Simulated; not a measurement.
Relaxation of trans-Zr(py)2Cl4 (C10H10Cl4N2Zr) with RKS PBE-D4/def2-SVP.

```sh
$ dft run in.yaml --threads 2 --pin off --events-out ev --progress --plain --max-ram 22528MiB --backend cuda --devices 0, --max-vram 18GiB
```

```yaml
crystal:
  periodic: [false, false, false]
  atoms:
    - {symbol: C, position_ang: [0.911310, 0.676390, 2.871550]}
    - {symbol: C, position_ang: [0.936440, 0.703580, 4.256790]}
    - {symbol: C, position_ang: [-0.031130, -0.001290, 4.957980]}
    - {symbol: C, position_ang: [-0.989830, -0.708430, 4.247840]}
    - {symbol: C, position_ang: [-0.947080, -0.686500, 2.862390]}
    - {symbol: C, position_ang: [-0.604420, 0.971860, -2.868610]}
    - {symbol: C, position_ang: [-0.620060, 1.009520, -4.254010]}
    - {symbol: C, position_ang: [0.029090, 0.005970, -4.958100]}
    - {symbol: C, position_ang: [0.671150, -0.999890, -4.250770]}
    - {symbol: C, position_ang: [0.640430, -0.967750, -2.865490]}
    - {symbol: Cl, position_ang: [1.922170, 1.316190, -0.396140]}
    - {symbol: Cl, position_ang: [-1.912500, -1.314700, -0.424100]}
    - {symbol: Cl, position_ang: [-1.317290, 1.913240, 0.406330]}
    - {symbol: Cl, position_ang: [1.313990, -1.918900, 0.415070]}
    - {symbol: N, position_ang: [-0.013720, -0.006780, 2.192440]}
    - {symbol: N, position_ang: [0.013940, 0.000430, -2.192580]}
    - {symbol: Zr, position_ang: [0.001860, -0.001260, -0.000060]}
    - {symbol: H, position_ang: [1.649130, 1.212650, 2.274490]}
    - {symbol: H, position_ang: [1.698550, 1.265460, 4.772940]}
    - {symbol: H, position_ang: [-0.037720, 0.001800, 6.037560]}
    - {symbol: H, position_ang: [-1.758910, -1.268220, 4.755920]}
    - {symbol: H, position_ang: [-1.677480, -1.225780, 2.259060]}
    - {symbol: H, position_ang: [-1.098530, 1.736990, -2.269680]}
    - {symbol: H, position_ang: [-1.130550, 1.808850, -4.767320]}
    - {symbol: H, position_ang: [0.035050, 0.007980, -6.037680]}
    - {symbol: H, position_ang: [1.187290, -1.796920, -4.761760]}
    - {symbol: H, position_ang: [1.128840, -1.734500, -2.264050]}
basis:
  gaussian: {orbitals: def2-SVP}
hamiltonian: {xc: pbe, dispersion: d4}
scf: {lower_state_search: "off"}
output: {orbitals: {seedname: orbitals}}
relax: {f_tol: 0.03, max_steps: 70}
```

Hardware: 2 threads of AMD EPYC 7R13 on a shared host and a share (18 GiB) of an NVIDIA H100 80GB HBM3. Wall time 20 s, peak host memory 1 GiB.

Positions (Å) and forces (eV/Å) at steps 1, 2, 3, 4, 5, 6 of 6:

```xyz
27
step=1 energy=-64831.9529 eV
C     0.911    0.676    2.872    0.400    0.288    0.186
C     0.936    0.704    4.257   -0.015   -0.016   -0.049
C    -0.031   -0.001    4.958    0.007    0.011    0.004
C    -0.990   -0.708    4.248    0.011    0.009   -0.072
C    -0.947   -0.686    2.862   -0.411   -0.306    0.200
C    -0.604    0.972   -2.869   -0.267    0.420   -0.194
C    -0.620    1.010   -4.254    0.008   -0.019    0.060
C     0.029    0.006   -4.958    0.002    0.000    0.000
C     0.671   -1.000   -4.251   -0.013    0.020    0.058
C     0.640   -0.968   -2.865    0.269   -0.421   -0.194
Cl    1.922    1.316   -0.396    0.970    0.667   -0.114
Cl   -1.913   -1.315   -0.424   -0.994   -0.686   -0.124
Cl   -1.317    1.913    0.406   -0.680    0.997    0.119
Cl    1.314   -1.919    0.415    0.680   -0.991    0.122
N    -0.014   -0.007    2.192    0.001    0.008    0.952
N     0.014    0.000   -2.193    0.011    0.011   -0.950
Zr    0.002   -0.001    0.000    0.020    0.008   -0.004
H     1.649    1.213    2.274    0.274    0.200   -0.217
H     1.699    1.265    4.773    0.550    0.405    0.312
H    -0.038    0.002    6.038   -0.006   -0.001    0.756
H    -1.759   -1.268    4.756   -0.552   -0.403    0.308
H    -1.677   -1.226    2.259   -0.272   -0.197   -0.226
H    -1.099    1.737   -2.270   -0.187    0.282    0.222
H    -1.131    1.809   -4.767   -0.366    0.575   -0.311
H     0.035    0.008   -6.038    0.004    0.001   -0.756
H     1.187   -1.797   -4.762    0.373   -0.577   -0.310
H     1.129   -1.734   -2.264    0.184   -0.286    0.223
27
step=2 energy=-64832.5912 eV
C     0.920    0.682    3.042    0.122    0.093   -0.074
C     0.945    0.708    4.434   -0.027   -0.017    0.081
C    -0.033   -0.001    5.138    0.008    0.000    0.005
C    -1.000   -0.714    4.424    0.022    0.015    0.069
C    -0.957   -0.692    3.032   -0.137   -0.093   -0.060
C    -0.610    0.981   -3.038   -0.089    0.130    0.066
C    -0.626    1.018   -4.430    0.020   -0.023   -0.075
C     0.030    0.006   -5.138   -0.002   -0.002   -0.004
C     0.679   -1.008   -4.427   -0.016    0.026   -0.076
C     0.649   -0.976   -3.035    0.088   -0.132    0.067
Cl    2.013    1.380   -0.371   -0.401   -0.275    0.144
Cl   -2.007   -1.382   -0.396    0.400    0.275    0.145
Cl   -1.379    2.009    0.379    0.275   -0.400   -0.144
Cl    1.378   -2.013    0.388   -0.274    0.400   -0.145
N    -0.015   -0.006    2.360    0.015    0.005   -0.425
N     0.016    0.002   -2.360   -0.011   -0.002    0.425
Zr    0.001   -0.002    0.000    0.003    0.000    0.000
H     1.662    1.221    2.436    0.071    0.048   -0.063
H     1.720    1.279    4.951    0.151    0.109    0.100
H    -0.039    0.001    6.232   -0.004    0.000    0.234
H    -1.782   -1.283    4.932   -0.151   -0.109    0.100
H    -1.692   -1.232    2.419   -0.067   -0.049   -0.066
H    -1.108    1.749   -2.430   -0.046    0.071    0.065
H    -1.145    1.830   -4.945   -0.101    0.156   -0.100
H     0.036    0.008   -6.232    0.002    0.001   -0.234
H     1.204   -1.819   -4.939    0.102   -0.158   -0.100
H     1.141   -1.745   -2.424    0.047   -0.071    0.065
27
step=3 energy=-64832.6580 eV
C     0.924    0.683    3.038    0.073    0.049    0.053
C     0.947    0.709    4.435   -0.019   -0.016    0.028
C    -0.032   -0.002    5.141    0.002    0.005    0.015
C    -1.003   -0.714    4.423    0.016    0.013    0.020
C    -0.960   -0.691    3.026   -0.076   -0.058    0.062
C    -0.614    0.982   -3.034   -0.049    0.077   -0.058
C    -0.628    1.019   -4.431    0.010   -0.021   -0.025
C     0.030    0.006   -5.141    0.003    0.002   -0.014
C     0.681   -1.010   -4.427   -0.013    0.019   -0.025
C     0.650   -0.978   -3.030    0.049   -0.077   -0.058
Cl    1.993    1.367   -0.276   -0.013   -0.012    0.012
Cl   -1.986   -1.368   -0.305    0.009    0.008    0.017
Cl   -1.364    1.990    0.285    0.006   -0.014   -0.014
Cl    1.365   -1.993    0.296   -0.007    0.013   -0.015
N    -0.013   -0.005    2.352    0.006    0.007   -0.172
N     0.013    0.000   -2.352    0.005    0.006    0.172
Zr    0.002   -0.002    0.000    0.001    0.001    0.000
H     1.669    1.222    2.432   -0.002   -0.001   -0.013
H     1.727    1.281    4.955    0.026    0.020    0.011
H    -0.040   -0.001    6.240   -0.001   -0.002    0.039
H    -1.789   -1.286    4.933   -0.026   -0.019    0.012
H    -1.697   -1.232    2.411    0.000    0.003   -0.015
H    -1.116    1.751   -2.425    0.000   -0.003    0.014
H    -1.150    1.835   -4.948   -0.017    0.028   -0.012
H     0.037    0.008   -6.240    0.000    0.000   -0.039
H     1.210   -1.823   -4.941    0.018   -0.028   -0.011
H     1.144   -1.749   -2.418    0.000    0.002    0.014
27
step=4 energy=-64832.6602 eV
C     0.925    0.683    3.046    0.008    0.010    0.034
C     0.949    0.707    4.444   -0.010   -0.007   -0.001
C    -0.032   -0.002    5.151    0.004   -0.002    0.010
C    -1.003   -0.713    4.432    0.009    0.007   -0.005
C    -0.961   -0.690    3.034   -0.018   -0.006    0.042
C    -0.614    0.983   -3.042   -0.009    0.012   -0.038
C    -0.629    1.018   -4.440    0.010   -0.007    0.003
C     0.031    0.006   -5.151   -0.004   -0.003   -0.010
C     0.682   -1.009   -4.436   -0.003    0.011    0.003
C     0.653   -0.976   -3.038    0.013   -0.010   -0.038
Cl    1.993    1.363   -0.261    0.003    0.010    0.010
Cl   -1.990   -1.368   -0.282   -0.001   -0.007   -0.001
Cl   -1.369    1.987    0.267    0.002    0.009   -0.006
Cl    1.366   -1.993    0.277   -0.001   -0.008   -0.004
N    -0.014   -0.004    2.357    0.007   -0.001   -0.070
N     0.017    0.003   -2.357   -0.015   -0.009    0.070
Zr    0.000   -0.003    0.000    0.005    0.005    0.000
H     1.671    1.222    2.440   -0.004   -0.006   -0.004
H     1.730    1.279    4.965    0.001    0.000   -0.005
H    -0.039   -0.002    6.251   -0.001    0.001   -0.002
H    -1.792   -1.285    4.942   -0.001    0.000   -0.005
H    -1.700   -1.228    2.419    0.007    0.003   -0.004
H    -1.117    1.751   -2.433    0.004   -0.006    0.004
H    -1.154    1.834   -4.957   -0.001    0.000    0.005
H     0.036    0.007   -6.251    0.001    0.000    0.002
H     1.212   -1.823   -4.949    0.001   -0.001    0.005
H     1.150   -1.746   -2.426   -0.004    0.006    0.004
27
step=5 energy=-64832.6601 eV rejected
C     0.925    0.680    3.046    0.044    0.031   -0.040
C     0.950    0.704    4.444   -0.018   -0.013    0.003
C    -0.032   -0.003    5.152    0.000    0.000   -0.010
C    -1.004   -0.711    4.431    0.018    0.013    0.003
C    -0.961   -0.686    3.034   -0.044   -0.031   -0.041
C    -0.617    0.979   -3.043   -0.030    0.045    0.040
C    -0.631    1.016   -4.440    0.012   -0.019   -0.003
C     0.031    0.006   -5.152    0.000    0.000    0.010
C     0.684   -1.007   -4.435   -0.012    0.019   -0.003
C     0.654   -0.973   -3.038    0.029   -0.045    0.040
Cl    1.994    1.367   -0.248   -0.002   -0.001    0.002
Cl   -1.990   -1.370   -0.274    0.003    0.002    0.002
Cl   -1.368    1.991    0.255    0.002   -0.002   -0.002
Cl    1.366   -1.995    0.267   -0.002    0.003   -0.002
N    -0.014   -0.003    2.352    0.000   -0.001    0.105
N     0.014    0.002   -2.352    0.001    0.000   -0.105
Zr    0.001   -0.002    0.000   -0.001   -0.001    0.000
H     1.672    1.216    2.440    0.007    0.004    0.005
H     1.734    1.275    4.962    0.000    0.000   -0.003
H    -0.039   -0.003    6.253    0.000    0.000    0.002
H    -1.795   -1.281    4.940    0.000    0.000   -0.003
H    -1.701   -1.223    2.419   -0.007   -0.005    0.005
H    -1.121    1.746   -2.434   -0.005    0.007   -0.005
H    -1.158    1.831   -4.955    0.000    0.000    0.003
H     0.037    0.007   -6.253    0.000    0.000   -0.002
H     1.217   -1.821   -4.947    0.000    0.000    0.003
H     1.151   -1.742   -2.425    0.005   -0.007   -0.005
27
step=6 energy=-64832.6605 eV
C     0.925    0.683    3.046    0.002   -0.001    0.003
C     0.949    0.707    4.444   -0.004   -0.004    0.001
C    -0.032   -0.003    5.152    0.000    0.002    0.002
C    -1.003   -0.713    4.432    0.004    0.003   -0.001
C    -0.962   -0.689    3.035    0.001   -0.003    0.004
C    -0.615    0.982   -3.043   -0.002    0.000   -0.004
C    -0.629    1.018   -4.440    0.000   -0.006    0.000
C     0.030    0.006   -5.152    0.002    0.002   -0.002
C     0.683   -1.008   -4.436   -0.004    0.004    0.000
C     0.653   -0.976   -3.038   -0.003   -0.003   -0.003
Cl    1.993    1.366   -0.255    0.002    0.001    0.005
Cl   -1.989   -1.370   -0.281   -0.002    0.000    0.003
Cl   -1.368    1.990    0.262   -0.001    0.001   -0.004
Cl    1.364   -1.995    0.274    0.002    0.000   -0.004
N    -0.013   -0.004    2.356   -0.001    0.003   -0.005
N     0.014    0.002   -2.356    0.004    0.003    0.005
Zr    0.001   -0.002    0.000   -0.001   -0.001    0.000
H     1.672    1.221    2.441   -0.001   -0.002   -0.001
H     1.730    1.279    4.964    0.001    0.000   -0.002
H    -0.039   -0.002    6.252    0.000   -0.001   -0.001
H    -1.792   -1.284    4.942   -0.001    0.000   -0.002
H    -1.700   -1.228    2.419    0.001    0.002   -0.001
H    -1.118    1.750   -2.434   -0.001   -0.003    0.001
H    -1.154    1.834   -4.957    0.000    0.001    0.002
H     0.036    0.007   -6.252   -0.001    0.000    0.001
H     1.213   -1.823   -4.949    0.002    0.001    0.002
H     1.149   -1.746   -2.426   -0.001    0.002    0.001
```

In the def2 sets Zr takes a core potential; there is no spin–orbit coupling. The restricted singlet is unstable towards broken spin symmetry in Hartree–Fock (as tested in another run); at PBE-D4/def2-SVP this wasn't settled. Another isomer (singlet) lies 0.14 eV lower at PBE0-D4/def2-TZVP; other spin states weren't run for this one.
